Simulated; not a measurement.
The gradient vanishes at this geometry of [cyclotrisilazane]+ (point group Cs).

```xyz
15

Si     1.6663    -0.4942    -0.4033
N      0.2065    -1.3955    -0.5338
Si    -1.1146    -1.2749     0.5618
N     -1.2784     0.4956     0.7500
Si    -0.5994     1.6272    -0.4109
N      1.0556     1.1508    -0.0598
H      2.3733    -0.4801    -1.7021
H      2.5499    -0.8326     0.7316
H      0.1469    -2.0897    -1.2673
H     -2.3448    -1.8053    -0.0645
H     -0.8892    -1.7981     1.9251
H     -1.5339     0.8562     1.6661
H     -0.8421     3.0157     0.0126
H     -0.9833     1.2925    -1.7890
H      1.5873     1.7324     0.5834
```
Charge +1, spin multiplicity 2.

**Question.** Is this stationary point a minimum or a saddle point for PBE0/def2-TZVP, unrestricted? Give the evidence from the Hessian.

**Answer.** Minimum. Vibrational wavenumbers (cm⁻¹): 99, 144, 187, 249, 277, 392 (the lowest ones). No other multiplicity that converged ends lower. At this point <S²> = 0.76.
